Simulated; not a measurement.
All-electron atom: Db I in [Rn] 5f14 6d2.5 7s2 7p0.5 (fractional occupations, a model configuration). Calculated with a radial shooting solver on a logarithmic mesh with Libxc functionals: Dirac Kohn-Sham, PBE, spin-unpolarised, spherical densities, finite nucleus; open shells fill j = l - 1/2 first; Fermi nuclear charge, rms radius 5.96 fm (estimated from 0.836 A^(1/3) + 0.57 fm).

Unscreened Slater integrals over Kohn-Sham orbitals (hartree). Large and small components are both included. Empty in this configuration: 6d5/2.

integral,value
"F0(7p1/2,7p1/2)",0.21728
"F0(7p1/2,6d3/2)",0.26100
"G1(7p1/2,6d3/2)",0.089670
"F0(7p1/2,7s1/2)",0.24536
"G1(7p1/2,7s1/2)",0.15215
"F0(7p1/2,5f7/2)",0.28562
"G4(7p1/2,5f7/2)",0.0077208
"F0(7p1/2,6d5/2)",0.25517
"G3(7p1/2,6d5/2)",0.067539
"F0(6d3/2,6d3/2)",0.38316
"F2(6d3/2,6d3/2)",0.19418
"F0(6d3/2,7s1/2)",0.32196
"G2(6d3/2,7s1/2)",0.12254
"F0(6d3/2,5f7/2)",0.49472
"F2(6d3/2,5f7/2)",0.13968
"G3(6d3/2,5f7/2)",0.050492
"G5(6d3/2,5f7/2)",0.038601
"F0(6d3/2,6d5/2)",0.36372
"F2(6d3/2,6d5/2)",0.18230
"G2(6d3/2,6d5/2)",0.18144
"G4(6d3/2,6d5/2)",0.11767
"F0(7s1/2,7s1/2)",0.29032
"F0(7s1/2,5f7/2)",0.37227
"G3(7s1/2,5f7/2)",0.016070
"F0(7s1/2,6d5/2)",0.31107
"G2(7s1/2,6d5/2)",0.13078
"F0(5f7/2,5f7/2)",0.99267
"F2(5f7/2,5f7/2)",0.49598
"F4(5f7/2,5f7/2)",0.32604
"F6(5f7/2,5f7/2)",0.24038
"F0(5f7/2,6d5/2)",0.45471
"F2(5f7/2,6d5/2)",0.11681
"F4(5f7/2,6d5/2)",0.055898
"G1(5f7/2,6d5/2)",0.048545
"G3(5f7/2,6d5/2)",0.038720
"G5(5f7/2,6d5/2)",0.029808
"F0(6d5/2,6d5/2)",0.34683
"F2(6d5/2,6d5/2)",0.17362
"F4(6d5/2,6d5/2)",0.11219

Run time: the calculation behind this needed 0.22 s (wall time) on one thread (processor not recorded).
